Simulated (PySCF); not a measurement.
**Substituent chemical shifts**

Parent skeleton `[CH3:1][CH2:2][C:3](=[O:4])[NH:5][CH3:6]`; one hydrogen on atom 2 is replaced by X. Hydrogens on one atom are averaged.

Averaged over atoms made equivalent by symmetry, fast rotation or ring inversion, relativity neglected, one conformer, no solvent. Structure optimised with GFN2-xTB; PBE0/pcSseg-1 with gauge-including orbitals; PySCF.

References, each an isolated molecule treated in the same way: ¹³C (σ = 186.93 ppm), ¹H (σ = 31.72 ppm) vs TMS; ¹⁷O (σ = 336.08 ppm) vs H2O; ¹⁵N (σ = 267.73 ppm) vs NH3.

Parent (X = H): C1 10.4, C2 30.7, C3 172.2, O4 396.8, N5 118.8, C6 26.2, H(C1) 1.14, H(C2) 2.01, H(C6) 3.14 ppm. Effects are Δδ = δ(X) − δ(H), positive for deshielding.

Q: Order these by the shift of C2, most shielded first.
A. X = propynyl
B. X = CHO
C. X = OiPr
D. X = CONH2

A: A (+7.0 ppm), D (+22.6 ppm), B (+24.8 ppm), C (+48.7 ppm).

Unscaled 17O shifts of doubly bonded oxygen tend to come out too high, by tens of ppm or more. Experimental scales use liquid or dissolved standards, which lie at an offset from isolated H2O (liquid H2O: subtract about 36 ppm) and NH3 (liquid NH3: subtract about 20 ppm).

Time and hardware: 5 timed runs behind this (PBE0/pcSseg-1 NMR shielding; inputs of 15 to 25 atoms) needed 16 to 62 s of wall time each (median 29 s), on one thread of Arm Neoverse V1 or Arm Neoverse V2 (where recorded). Some hosts were shared with other jobs.
